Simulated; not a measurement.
`[F][GeH2][O][SiH3]` + `[CH3][Zn][TeH]` → `[CH3][Zn][Te][GeH2][F]` + silanol  (ligand exchange at a Ge–O bond)

Isolated molecules relaxed with PBE0-D4/def2-TZVP; ΔE leaves out vibrations. CCSD(T)/CBS adds triple-zeta CCSD(T) − MP2 to the extrapolated MP2 energy (def2 sets, frozen cores). DFT in def2-TZVPP. HSE06 is defined as in plane-wave codes. def2 core potentials past Kr. For Ge, Te outer-core shells are correlated without core-valence functions, which leaves a few kJ/mol of doubt a bond. Scalar relativity is left out up to krypton. Each species was taken in one conformer, which may not be the lowest.

CCSD(T)/CBS gives -8.0 kcal/mol.

(1) Another level gave -8.6 kcal/mol. Which?
A. r2SCAN0/def2-TZVPP
B. CCSD(T)/def2-TZVPP
C. MP2/def2-TZVPP
D. HSE06-D4/def2-TZVPP

Largest T1 diagnostic among the species: 0.013.

Answers

(1) A. r2SCAN0 -8.6, CCSD(T)/def2-TZVPP -5.9, MP2/def2-TZVPP -7.3, HSE06-D4 -9.6 kcal/mol.

In def2-TZVPP, CCSD(T) changes the Hartree–Fock value by −3.6 kcal/mol (the triples alone add −0.8 kcal/mol) and MP2 changes it by −5.0 kcal/mol. At CCSD(T), def2-SVP lies +1.5 kcal/mol from the extrapolated value and def2-TZVPP +2.1 kcal/mol. Leaving LDA and LC-ωPBE aside and taking each functional with its dispersion term where it has one, the values, not all of them listed here, spread over 4.4 kcal/mol, from PBE-D4 to CAM-B3LYP-D4. LDA lies −0.9 kcal/mol from PBE without D4.

CCSD(T)/CBS has its own doubt, a few kJ/mol and more with outer-core shells, so smaller differences from it don't rank the levels.

Wall-clock times of runs on species here (6 to 10 atoms): PBE0-D4/def2-TZVPP single point (4 runs), 1 to 2.6 s each on 2 to 4 threads, plus one NVIDIA H100 GPU for one of the runs; PBE0-D4/def2-TZVP vibrational analysis (4 runs), 22 to 96 s each on 2 to 4 threads, plus one NVIDIA H100 GPU for one of the runs. They ran on AMD EPYC 7R13 or Arm Neoverse V2 (where recorded). Some hosts and some GPUs were shared with other jobs. The program was a development build.
